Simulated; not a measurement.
The numbers below are computed, except where a source is named.
Correlation energies from several functionals, in hartree. Species: Mg11+ 1s1; Hg [Hg]; As [Ar] 3d10 4s2 4p3; In+ [Kr] 4d10 5s2. Code: a radial shooting solver on a logarithmic mesh with Libxc functionals. Model: non-relativistic Kohn-Sham, exchange-only B88, spin-polarised, spherical densities, point nucleus. Every spin shell is full or empty, so the densities are truly spherical. Functionals are evaluated on that one density, not self-consistently.

| functional | Mg11+ | Hg | As | In+ |
|---|---|---|---|---|
| PW92 | -0.052376 | -8.3194 | -2.9252 | -4.6138 |
| PZ | -0.052866 | -8.3263 | -2.9197 | -4.6121 |
| Wigner | 0 | -4.3251 | -1.6697 | -2.5710 |
| OP (B88) | 0 | -4.2537 | -1.4950 | -2.3788 |
| revTPSS | 0 | -4.9411 | -1.5836 | -2.6005 |
| SCAN | 0 | -4.9425 | -1.5681 | -2.5683 |
| r2SCAN | 0 | -4.9582 | -1.5793 | -2.5838 |
| B95 | 0 | -6.0709 | -1.8571 | -3.1292 |
| Tao-Mo | 0 | -4.7901 | -1.4839 | -2.4796 |

Run times: 4 timed runs behind this took 0.04 to 0.29 s of wall time each, on one thread (processor not recorded).
